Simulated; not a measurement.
Task: Bk LVIII, configuration [Kr] 4d4. All-electron calculation, scalar-relativistic Kohn-Sham, PBE, spin-polarised, spherical densities, finite nucleus; open shells are filled with parallel spins first (spin-orbit coupling, left out, can overturn this in heavy ions); Fermi nuclear charge, rms radius 5.82 fm (estimated from 0.836 A^(1/3) + 0.57 fm). Program: a radial shooting solver on a logarithmic mesh with Libxc functionals. Some entries of the table are withheld. Estimate them.

orbital  occ.  eigenvalue (eV)  <1/r> (bohr^-1)
1s up       1        -135229.6            135.2
1s down     1        -135229.5            135.2
2s up       1        -28374.34            31.94
2s down     1        -28367.80            31.95
2p up       3        -23708.47            25.87
2p down     3        -23702.73            25.88
3s up       1        -9539.304            11.85
3s down     1        -9535.959            11.85
3p up       3        -8248.686            10.17
3p down     3        -8244.941            10.18
3d up       5        -7247.798            9.372
3d down     5        -7242.129            9.371
4s up       1        -4428.320            5.656
4s down     1        -4411.688            5.656
4p up       3        -3958.151              (1)
4p down     3        -3941.837              (2)
4d up       4              (3)            4.660
4d down     0              (4)            4.658
5s up       0              (5)            3.244
5s down     0              (6)            3.237
5p up       0        -2322.818            2.954
5p down     0        -2315.856            2.949

Result: 
(1) 4p up <1/r> (bohr^-1): 5.025
(2) 4p down <1/r> (bohr^-1): 5.021
(3) 4d up eigenvalue (eV): -3560.370
(4) 4d down eigenvalue (eV): -3543.998
(5) 5s up eigenvalue (eV): -2536.105
(6) 5s down eigenvalue (eV): -2528.592

Cost: the run behind this needed 0.19 s (wall time) on one thread (processor not recorded).
